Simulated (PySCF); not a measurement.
Order these species by their calculated properties.

Species are written as SMILES; each is one conformer at its optimised geometry, gas phase, non-relativistic unless stated; the electronic structure was computed with PySCF and density fitting.

The conformers computed, where there is a choice (atom-mapped SMILES and torsion angles):
- `[CH3:1][CH2:2][P+:3]1([CH3:4])[CH:5]=[CH:6][CH2:7][CH:8]=[CH:9]1`: C1–C2–P3–C4 -177°
- `[O:1]=[S:2](=[O:3])([c:4]1[n:5][cH:6][n:7][o:8]1)[C:9]([F:10])([F:11])[F:12]`: O1–S2–C4–N5 115°, O1–S2–C9–F10 66°
- `[CH:1]#[C:2][CH2:3][Si@H:4]([O:5][CH:6]=[CH2:7])[C:8]([F:9])([F:10])[F:11]`: C2–C3–Si4–O5 167°, C3–Si4–O5–C6 71°, Si4–O5–C6–C7 3°, C3–Si4–C8–F9 163°
- `[F:1][CH2:2][Si:3]([SiH3:4])([SiH3:5])[CH2:6][CH2:7][SiH3:8]`: F1–C2–Si3–Si4 -67°, C2–Si3–C6–C7 176°, Si3–C6–C7–Si8 179°
- `[CH3:1][CH2:2][P@@H+:3]1[CH:4]=[CH:5][C:6]([CH3:7])=[C:8]1[CH3:9]`: C1–C2–P3–C4 55°
- `[N:1]#[C:2][C@H:3]1[CH2:4][Si@@H:5]([N:6]([SiH3:7])[SiH3:8])[CH2:9]1`: C4–Si5–N6–Si7 -51°
- `[CH3:1][C:2]([CH3:3])=[C:4]([CH:5]=[O:6])[CH2:7][SiH2:8][Cl:9]`: C2–C4–C5–O6 -179°, C2–C4–C7–Si8 176°, C4–C7–Si8–Cl9 -177°
- `[F:1][C:2]([F:3])([F:4])[C:5]([F:6])([F:7])[c:8]1[cH:9][cH:10][n:11][cH:12][cH:13]1`: F1–C2–C5–F6 178°, C2–C5–C8–C9 89°
- `[CH3:1][C@@H:2]([Cl:3])[CH2:4][C@H:5]([CH2:6][F:7])[CH:8]([F:9])[F:10]`: C1–C2–C4–C5 -175°, C2–C4–C5–C6 -57°, C4–C5–C6–F7 -50°, C4–C5–C8–F9 -57°
- `[CH3:1][CH:2]([CH3:3])/[C:4]([SiH3:5])=[CH:6]/[C:7](=[O:8])[Cl:9]`: C1–C2–C4–Si5 75°, C4–C6–C7–O8 0°

(1) Rank by smallest rotational constant, lowest first (GFN2-xTB).
A. `CC[P+]1(C)C=CCC=C1`
B. `O=S(=O)(c1ncno1)C(F)(F)F`
C. `C#CC[Si@H](OC=C)C(F)(F)F`
D. `C#Cc1cc(C)c(C)nn1`
E. `CC[P@@H+]1C=CC(C)=C1C`
F. `FC[Si]([SiH3])([SiH3])CC[SiH3]`

(2) Give the two extremes of that set in cm⁻¹.

(3) Rank by dipole moment, highest first (PBE0/pcSseg-1 at GFN2-xTB geometries).
A. `CC(C)=C(C=O)C[SiH2]Cl`
B. `FC[Si]([SiH3])([SiH3])CC[SiH3]`
C. `C#CC[Si@H](OC=C)C(F)(F)F`
D. `O=S(=O)(c1ncno1)C(F)(F)F`
E. `C#CC1=CC(C)=C(C)N=N1`
F. `C[C@@H](Cl)C[C@H](CF)C(F)F`
G. `FC(F)(F)C(F)(F)c1ccncc1`
H. `N#C[C@H]1C[Si@@H](N([SiH3])[SiH3])C1`

(4) Rank by HOMO energy, highest first (PBE0/pcSseg-1 at GFN2-xTB geometries).
A. `O=S(=O)(c1ncno1)C(F)(F)F`
B. `C#CC1=CC(C)=C(C)N=N1`
C. `FC[Si]([SiH3])([SiH3])CC[SiH3]`
D. `CC(C)/C([SiH3])=C/C(=O)Cl`
E. `CC(C)=C(C=O)C[SiH2]Cl`

(5) Rank by HOMO–LUMO gap, lowest first (PBE0/pcSseg-1 at GFN2-xTB geometries).
A. `CC(C)=C(C=O)C[SiH2]Cl`
B. `C#Cc1cc(C)c(C)nn1`
C. `C[C@@H](Cl)C[C@H](CF)C(F)F`
D. `CC[P+]1(C)C=CCC=C1`
E. `C#CC[Si@H](OC=C)C(F)(F)F`

(6) By how much do the two ends of that ranking differ?

## Answers

(1) F (0.432 GHz), C (0.512 GHz), B (0.572 GHz), D (0.720 GHz), E (0.915 GHz), A (1.048 GHz).

(2) `FC[Si]([SiH3])([SiH3])CC[SiH3]`: 0.0144 cm⁻¹; `CC[P+]1(C)C=CCC=C1`: 0.0350 cm⁻¹.

(3) A (7.40 D), E (4.67 D), H (4.34 D), C (3.41 D), D (3.07 D), F (2.04 D), B (1.71 D), G (0.46 D).

(4) B (-6.59 eV), E (-7.72 eV), C (-7.86 eV), D (-8.35 eV), A (-9.61 eV).

(5) B (5.14 eV), A (5.44 eV), D (7.21 eV), E (7.50 eV), C (9.39 eV).

(6) By 4.25 eV, between `C[C@@H](Cl)C[C@H](CF)C(F)F` and `C#Cc1cc(C)c(C)nn1`.

Timing: 11 timed runs behind this (PBE0/pcSseg-1 NMR shielding; inputs of 13 to 23 atoms) needed 29 s to 2 min of wall time each (median 79 s), on one thread of various Arm Neoverse and Intel Xeon processors (where recorded). Some hosts were shared, so the times are rough.
